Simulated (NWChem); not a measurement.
Two isomers of CH$_{2}$ClNOSi, each optimised at PBE0/def2-SVP with NWChem. Flexible species stand in one conformer each, which need not be the lowest. 

A: N1[Si@@H](OC=1)Cl
B: N#CO[SiH2]Cl

Which is lower in energy, by how much, and how do their other properties compare?

A is lower by 9.4 kcal/mol in electronic energy; with zero-point energies, B − A = 7.2 kcal/mol.
|  | A | B |
|---|---|---|
| highest occupied level (eV) | -8.10 | -8.83 |
| orbital gap (eV) | 7.49 | 8.40 |
| dipole (D) | 1.13 | 4.53 |
| highest harmonic frequency (cm⁻¹) | 3166 | 2442 |
| zero-point energy (kcal/mol) | 22.5 | 20.4 |
